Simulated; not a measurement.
Reaction (formal exchange of groups at the Si–N bond): `[SiH3][NH][AlH][Cl]` + `N=C[SiH2]N` → `N=C([SiH3])[SiH2]N` + `[NH2][AlH][Cl]`

Isolated molecules relaxed with PBE0-D4/def2-TZVP; ΔE leaves out vibrations. CCSD(T)/CBS adds triple-zeta CCSD(T) − MP2 to the extrapolated MP2 energy (def2 sets, frozen cores). DFT in def2-TZVPP. B3LYP here is the variant with VWN-RPA as its local correlation; programs differ in this. One conformer a species, not always the lowest.

Question: Is it downhill or uphill in electronic energy at CCSD(T)/CBS, and by how much? (Best estimate.)

Answer: the program gave: Uphill: ΔE = +0.63 eV.

Question: What do these levels give: PBE-D4, r2SCAN-D4, B3LYP-D4, ωB97X-V, PBE, PBE0, HF/def2-TZVPP, CCSD/def2-TZVPP, CCSD(T)/def2-TZVPP, HF/def2-QZVPP, MP2/def2-QZVPP, SCS-MP2/def2-QZVPP? (Best estimate.)

Answer: Computed: PBE-D4 0.49, r2SCAN-D4 0.59, B3LYP-D4 0.60, ωB97X-V 0.63, PBE 0.50, PBE0 0.58, HF/def2-TZVPP 0.80, CCSD/def2-TZVPP 0.67, CCSD(T)/def2-TZVPP 0.64, HF/def2-QZVPP 0.80, MP2/def2-QZVPP 0.65, SCS-MP2/def2-QZVPP 0.68 eV.

Largest T1 diagnostic among the species: 0.013.

In def2-TZVPP, CCSD(T) changes the Hartree–Fock value by −0.16 eV (the triples alone add −0.03 eV) and MP2 changes it by −0.14 eV. From PBE to PBE0 (25 % exact exchange), in def2-TZVPP and without D4, ΔE moves by +0.07 eV.

Wall times of runs on species here (6 to 13 atoms): PBE-D4/def2-TZVPP single point (4 runs), 0.9 to 4.1 s each on 2 to 4 threads; PBE0-D4/def2-TZVP vibrational analysis (3 runs), 23 s to 3.2 min each on 2 threads. They ran on Arm Neoverse V1 or Arm Neoverse V2 (where recorded). Some hosts were shared with other jobs. The program was a development build.
